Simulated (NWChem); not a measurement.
```tsv
	SMILES	formula	geometry optimised at
A	[NH2][In]([NH2])[NH2]	InN3H6	PBE0/def2-SVP
B	S[Te]O[SiH3]	SiH4TeSO	PBE0/def2-SVP
C	[CH]([Ga]([F])[OH])=C	C2H4FGaO	PBE0/def2-SVP
D	[F][InH][Cl]	InHClF	PBE-D3(BJ)/def2-SVP
```

### Question
Rank by dipole moment, lowest first, as NWChem gives it at TPSS/def2-SVP; def2 core potentials past Kr. Flexible species stand in one conformer each, which need not be the lowest.

### Answer
A (0.94 D), B (1.23 D), C (1.49 D), D (2.81 D)
